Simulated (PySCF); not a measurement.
**Two-dimensional NMR puzzle**

Compound of formula C2H2BrF. Correlations simulated from computed shifts and couplings:

HSQC (one-bond C–H):
```csv
δH,δC,"¹J(C,H) (Hz)"
6.96,162.6,212
6.00,112.9,202
```

COSY cross peaks (|J| ≥ 2 Hz):
```csv
δH,δH,abs. J (Hz),bonds
6.96,6.00,12.7,3
```

HMBC (two and three bonds, |J| ≥ 2.5 Hz):
```csv
δH,δC [abs. J in Hz]
6.96,112.9 [10.7]
```

[PySCF 2.14: coordinates at the PBE0-D3(BJ)/def2-SVP level; couplings computed with B3LYP/pcJ-1 (pcSseg-1 on Br); σ from GIAO-PBE0/pcSseg-1; non-relativistic Hamiltonian; one computed conformer; no solvent]

δ = σ(ref) − σ, references computed at the same level: TMS for ¹H (σref 31.27), ¹³C (σref 184.41).

Exchangeable hydrogens are left out of these lists, and C,H couplings along chains are those of one rotamer, so weak HMBC peaks may be missing or extra.

Q: Assemble the structure.

A: `F/C=C/Br`.

Atom-mapped SMILES (the numbers label the heavy atoms): `[F:1]/[CH:2]=[CH:3]/[Br:4]`. Hydrogens are named by the atom that carries them.

- δC 162.6 is C2, an alkene CH (δH 6.96).
- δC 112.9 is C3, an alkene CH (δH 6.00).
- COSY links 6.96–6.00.

Spin–orbit coupling is missing: it shields a carbon bonded to bromine, so the measured shift of such a carbon is lower than the computed one. Common functionals overestimate the size of one-bond C–F couplings by tens of Hz; these are unscaled. Unscaled 3J(H,H) at this level run about 10 % above measured values. Shifts are as computed. Against solution values, carbons near 30 ppm lie about +2 ppm off and those near 130 ppm about +5 ppm; carbons on Br a further +13 ppm. Of 1211 compounds with measured shifts, 218 miss one by over three times the rms of a fit or turn the order of signals round; such compounds aren't used in these exercises.

Of two timed runs behind this (inputs of 6 atoms), the shorter needed 5.5 s of wall time and the longer 12 s, on one thread (processor not recorded). Of these: PBE0/pcSseg-1 NMR shielding, 5.5 s.
